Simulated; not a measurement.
Values are calculated unless marked as measured or tabulated.
Ho III, 65 electrons, occupied as [Xe] 4f11. Code: a radial shooting solver on a logarithmic mesh with Libxc functionals. Model: Dirac Kohn-Sham, OLYP, spin-unpolarised, spherical densities, point nucleus; open shells fill j = l - 1/2 first.

Unscreened Slater integrals over Kohn-Sham orbitals (cm^-1). Large and small components are both included. Empty in this configuration: 6s1/2.

\begin{tabular}{lr}
integral & value \\ \hline
F0(4f7/2,4f7/2) & 245530 \\
F2(4f7/2,4f7/2) & 112980 \\
F4(4f7/2,4f7/2) & 70204 \\
F6(4f7/2,4f7/2) & 50321 \\
F0(4f7/2,4f5/2) & 247930 \\
F2(4f7/2,4f5/2) & 114250 \\
F4(4f7/2,4f5/2) & 71024 \\
G2(4f7/2,4f5/2) & 113970 \\
G4(4f7/2,4f5/2) & 70855 \\
G6(4f7/2,4f5/2) & 50798 \\
F0(4f7/2,5p3/2) & 153970 \\
F2(4f7/2,5p3/2) & 52208 \\
G2(4f7/2,5p3/2) & 28491 \\
G4(4f7/2,5p3/2) & 21532 \\
F0(4f7/2,5p1/2) & 162860 \\
G4(4f7/2,5p1/2) & 24955 \\
F0(4f7/2,6s1/2) & 74342 \\
G3(4f7/2,6s1/2) & 3021.5 \\
F0(4f5/2,4f5/2) & 250370 \\
F2(4f5/2,4f5/2) & 115570 \\
F4(4f5/2,4f5/2) & 71877 \\
F0(4f5/2,5p3/2) & 154620 \\
F2(4f5/2,5p3/2) & 51770 \\
G2(4f5/2,5p3/2) & 27696 \\
G4(4f5/2,5p3/2) & 21030 \\
F0(4f5/2,5p1/2) & 163620 \\
G2(4f5/2,5p1/2) & 32549 \\
F0(4f5/2,6s1/2) & 74443 \\
G3(4f5/2,6s1/2) & 2904.6 \\
F0(5p3/2,5p3/2) & 128680 \\
F2(5p3/2,5p3/2) & 69102 \\
F0(5p3/2,5p1/2) & 133030 \\
G2(5p3/2,5p1/2) & 70556 \\
F0(5p3/2,6s1/2) & 70718 \\
G1(5p3/2,6s1/2) & 6253.2 \\
F0(5p1/2,5p1/2) & 137990 \\
F0(5p1/2,6s1/2) & 71275 \\
G1(5p1/2,6s1/2) & 5073.9 \\
F0(6s1/2,6s1/2) & 57764 \\
\end{tabular}

Timing: the calculation behind this took 0.26 s on one thread (processor not recorded).
